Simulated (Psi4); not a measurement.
cesium atom (Cs), doublet (core potentials on Cs).

Here is a job for Psi4.
```
memory 2 GB

molecule mol {
0 2
  Cs    0.000000    0.000000    0.000000
}

set basis def2-tzvp
set reference uks
set scf_type pk
set puream true
set d_convergence 1e-8
set dft_radial_points 99
set dft_spherical_points 590

energy('pbe0')
print_variables()
```

**Question.** What does this run give for the total energy, <S^2>?

**Answer.** 
```yaml
total_energy: -20.1400 Eh
"<S^2>": 0.750
```

These values belong to the state on which the SCF converged, which isn't shown to be the lowest.
